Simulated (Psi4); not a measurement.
H4BFS, singlet, at a GFN2-xTB geometry; CAM-B3LYP/cc-pVQZ (Psi4).

Psi4 was given this input:
```
memory 2 GB

molecule {
0 1
  B    -0.55318244   -0.56137885   -0.85321596
  H    -0.35458534   -1.71806379   -0.73412171
  H    -1.65257791   -0.14075825   -0.93036660
  F     0.36847218    0.10605436   -1.58472418
  S     0.00406839    0.14720601    1.15624983
  H     1.30300151   -0.05981880    0.93833775
  H     0.08873014    1.41574970    0.75475077
}

set basis cc-pvqz

energy('cam-b3lyp')
print_variables()
```

What the program printed (banner, timings and long lists left out):

```
   => Loading Basis Set <=

    Name: CC-PVQZ
    Role: ORBITAL
    Keyword: BASIS

         ---------------------------------------------------------
                                   SCF
               by Justin Turney, Rob Parrish, Andy Simmonett
                          and Daniel G. A. Smith
                              RKS Reference
         ---------------------------------------------------------

  ==> Geometry <==

    Molecular point group: c1
    Full point group: C1

    Geometry (in Angstrom), charge = 0, multiplicity = 1:

       Center              X                  Y                   Z               Mass
    ------------   -----------------  -----------------  -----------------  -----------------
         B           -0.559545858259    -0.561895839813    -0.815282660713    11.009305360000
         H           -0.360948758259    -1.718580779813    -0.696188410713     1.007825032230
         H           -1.658941328259    -0.141275239813    -0.892433300713     1.007825032230
         F            0.362108761741     0.105537370187    -1.546790880713    18.998403162730
         S           -0.002295028259     0.146689020187     1.194183129287    31.972071174400
         H            1.296638091741    -0.060335789813     0.976271049287     1.007825032230
         H            0.082366721741     1.415232710187     0.792684069287     1.007825032230

  Running in c1 symmetry.

  Rotational constants: A =      0.89537  B =      0.15852  C =      0.14382 [cm^-1]
  Rotational constants: A =  26842.50791  B =   4752.36605  C =   4311.67604 [MHz]
  Nuclear repulsion =   99.090584916787222

  Charge       = 0
  Multiplicity = 1
  Electrons    = 34
  Nalpha       = 17
  Nbeta        = 17

  ==> Algorithm <==

  SCF Algorithm Type is DF.
  DIIS enabled.
  MOM disabled.
  Fractional occupation disabled.
  Guess Type is SAD.
  Energy threshold   = 1.00e-06
  Density threshold  = 1.00e-06
  Integral threshold = 1.00e-12

  ==> Primary Basis <==

  Basis Set: CC-PVQZ
    Blend: CC-PVQZ
    Number of shells: 87
    Number of basis functions: 289
    Number of Cartesian functions: 354
    Spherical Harmonics?: true
    Max angular momentum: 4

  ==> DFT Potential <==

   => LibXC <=

    Version 7.1.2
    S. Lehtola, C. Steigemann, M. J. T. Oliveira, and M. A. L. Marques,  SoftwareX 7, 1–5 (2018) (10.1016/j.softx.2017.11.002)

   => Composite Functional: CAM-B3LYP <=

    CAM-B3LYP Hyb-GGA Exchange-Correlation Functional

    T. Yanai, D. P. Tew, and N. C. Handy,  Chem. Phys. Lett. 393, 51 (2004) (10.1016/j.cplett.2004.06.011)

    Deriv               =              1
    GGA                 =           TRUE
    Meta                =          FALSE

    Exchange Hybrid     =           TRUE
    MP2 Hybrid          =          FALSE

   => Exchange Functionals <=

    0.3500         Becke 88 [omega = 0.3300]
    0.4600   Short-range recipe for B88 functional - erf [omega = 0.3300]

   => Exact (HF) Exchange <=

    0.4600            HF,LR [omega = 0.3300]
    0.1900               HF

   => Correlation Functionals <=

    0.1900   Vosko, Wilk & Nusair (VWN5)
    0.8100   Lee, Yang & Parr

   => LibXC Density Thresholds  <==

    XC_HYB_GGA_XC_CAM_B3LYP:  1.00E-14

   => Molecular Quadrature <=

    Radial Scheme          =       TREUTLER
    Pruning Scheme         =           NONE
    Nuclear Scheme         =       TREUTLER

    Blocking Scheme        =         OCTREE
    BS radius alpha        =              1
    Pruning alpha          =              1
    Radial Points          =             75
    Spherical Points       =            302
    Total Points           =         152440
    Total Blocks           =           1193
    Max Points             =            256
    Max Functions          =            289
    Weights Tolerance      =       1.00E-15

   => Loading Basis Set <=

    Name: (CC-PVQZ AUX)
    Role: JKFIT
    Keyword: DF_BASIS_SCF

  ==> Integral Setup <==

  SCF_SUBTYPE=INCORE selected. In-core MEM_DF algorithm will be used.
  Using in-core AOs.

  ==> MemDFJK: Density-Fitted J/K Matrices <==

    J tasked:                   Yes
    K tasked:                   Yes
    wK tasked:                  Yes
    Omega:                3.300E-01
    Algorithm:                 Core
    Schwarz Cutoff:           1E-12
    Mask sparsity (%):       2.2916
    Fitting Condition:        1E-10

   => Auxiliary Basis Set <=

  Basis Set: (CC-PVQZ AUX)
    Blend: CC-PVQZ-JKFIT
    Number of shells: 148
    Number of basis functions: 564
    Number of Cartesian functions: 739
    Spherical Harmonics?: true
    Max angular momentum: 5

  Minimum eigenvalue in the overlap matrix is 1.2101828300E-04.
  Reciprocal condition number of the overlap matrix is 1.6336313510E-05.
    Using symmetric orthogonalization.

  ==> Pre-Iterations <==

  SCF Guess: Superposition of Atomic Densities via on-the-fly atomic UHF (no occupation information).

   -------------------------
    Irrep   Nso     Nmo
   -------------------------
     A        289     289
   -------------------------
    Total     289     289
   -------------------------

  ==> Iterations <==

                           Total Energy        Delta E     RMS |[F,P]|

   @DF-RKS iter SAD:  -524.81310455179278   -5.24813e+02   0.00000e+00
   @DF-RKS iter   1:  -525.25873863920140   -4.45634e-01   1.76074e-03 DIIS/ADIIS
   @DF-RKS iter   2:  -525.28533569518470   -2.65971e-02   1.83988e-03 DIIS/ADIIS
   @DF-RKS iter   3:  -525.36853459605732   -8.31989e-02   3.08881e-04 DIIS/ADIIS
   @DF-RKS iter   4:  -525.37104201873319   -2.50742e-03   6.29672e-05 DIIS
   @DF-RKS iter   5:  -525.37119817622647   -1.56157e-04   1.27598e-05 DIIS
   @DF-RKS iter   6:  -525.37120819421955   -1.00180e-05   2.39780e-06 DIIS
   @DF-RKS iter   7:  -525.37120859607705   -4.01858e-07   5.42286e-07 DIIS
  Energy and wave function converged.

  ==> Post-Iterations <==

   Electrons on quadrature grid:
      Ntotal   =   34.0000222422 ; deviation = 2.224e-05

    Orbital Energies [Eh]
    ---------------------

    Doubly Occupied:

[...]
    Virtual:

[...]
    Final Occupation by Irrep:
              A
    DOCC [    17 ]
    NA   [    17 ]
    NB   [    17 ]

  @DF-RKS Final Energy:  -525.37120859607705

   => Energetics <=

    Nuclear Repulsion Energy =             99.0905849167872219
    One-Electron Energy =                -921.7815889132361917
    Two-Electron Energy =                 328.6393847648771498
    DFT Exchange-Correlation Energy =     -31.3195893645052230
    Empirical Dispersion Energy =           0.0000000000000000
    VV10 Nonlocal Energy =                  0.0000000000000000
    Total Energy =                       -525.3712085960770537

Computation Completed

Properties will be evaluated at   0.000000,   0.000000,   0.000000 [a0]

Properties computed using the SCF density matrix

 Multipole Moments:

 ------------------------------------------------------------------------------------
     Multipole            Electronic (a.u.)      Nuclear  (a.u.)        Total (a.u.)
 ------------------------------------------------------------------------------------

 L = 1.  Multiply by 2.5417464519 to convert [e a0] to [Debye]
 Dipole X            :          0.7701459           -0.4088539            0.3612920
 Dipole Y            :          0.4645775           -0.0332169            0.4313606
 Dipole Z            :         -1.3598461            2.4372407            1.0773946
 Magnitude           :                                                    1.2154765

 ------------------------------------------------------------------------------------

  Variable Map:
  ----------------------------------------------------------------------------
[...]
  Array Variable Map:
  ----------------------------------------------------------------------------
[...]
[...]
```
